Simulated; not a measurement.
Reactions of `OB(O)BS`.

Program: an electronic-structure code. Geometries: PBE0-D4/def2-TZVP. ΔE: electronic, gas phase. CCSD(T)/CBS adds triple-zeta CCSD(T) − MP2 to the extrapolated MP2 energy (def2 sets, frozen cores). This one scheme is used for every species, atoms too. No spin–orbit coupling; open shells (•) take unrestricted orbitals. Spin–orbit coupling would lower the free atoms: a little for B, O, S. def2 core potentials past Kr. For Ge, I, Te outer-core shells are correlated without core-valence functions, so the limit isn't a true one: a few kJ/mol of doubt a bond, and 10 to 20 or more in all where bonds break to atoms. Scalar relativity is left out up to krypton. Each species was taken in one conformer, which may not be the lowest.

| reaction | CCSD/CBS(def2) (kcal/mol) | CCSD(T)/CBS(def2) (kcal/mol) |
| --- | --- | --- |
| `OB(O)BS` → 2 B• + 4 H• + 2 O• + S• | 829.2 | 843.6 |
| `OB(O)BS` + NH₃ → `NBS` + `OBO` | -31.0 | -30.3 |
| `OB(O)BS` + CH₃NH₂ → `CNBS` + `OBO` | -33.5 | -33.1 |
| `OB(O)BS` + `OCO` → `OCB(O)O` + `OBS` | -45.7 | -45.1 |
| `OB(O)BS` + `CC(C)[TeH]` → `CC(C)[Te]B(O)O` + `BS` | -13.4 | -13.8 |
| `OB(O)BS` + `CCO[SiH2]C` → `C[SiH2]OB(O)O` + `CCBS` | -54.6 | -53.7 |
| `OB(O)BS` + `[OH][GeH3]` → `OB(O)[O][GeH3]` + `BS` | -36.4 | -35.4 |
| `OB(O)BS` + CH₃OH → `COB(O)O` + `BS` | -34.5 | -33.7 |
| `OB(O)BS` + `F[SiH2]OCI` → `OB(O)CI` + `F[SiH2]OBS` | -53.6 | -52.7 |

Largest T1 diagnostic: 0.015, for `OB(O)BS`.

Wall-clock times of runs on species here: PBE0-D4/def2-TZVP vibrational analysis (15 runs), 7.5 s to 4.3 min each. They ran on 2 to 4 threads of various AMD EPYC, Arm Neoverse and Intel Xeon processors (where recorded), plus one NVIDIA H100 GPU for one of the runs. Some shared hosts and GPUs; development build.
